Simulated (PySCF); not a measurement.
**Finite-field polarisability of Hg⁺ (mercury, charge +1)**

[Xe] 4f14 5d10 6s1, 2S determinant. Calculation: PySCF 2.14, in aug-cc-pwCVDZ-PP with ECP60MDF (6s6p5d3f, 70 functions); scalar relativity through the core potential. Frozen: 5s2 5p6. Energy changes in a uniform field (μhartree):

```tsv
axis	F (au)	HF	MP2	CCSD	CCSD(T)
x	0.0029	-98.916	-72.405	-83.228	-82.436
x	0.0058	-395.699	-289.758	-332.965	-329.802
```

(1) Derive α along x at CCSD(T) from the two fields.

(2) And the mean polarisability at each level?

A double-zeta set is small for polarisabilities.

Answers

(1) With ΔE = −αF²/2 − γF⁴/24, α = −(16 ΔE(F) − ΔE(2F))/(6F²) = 19.60 bohr³.

(2) HF 23.52, MP2 17.22, CCSD 19.79, CCSD(T) 19.60 bohr³.
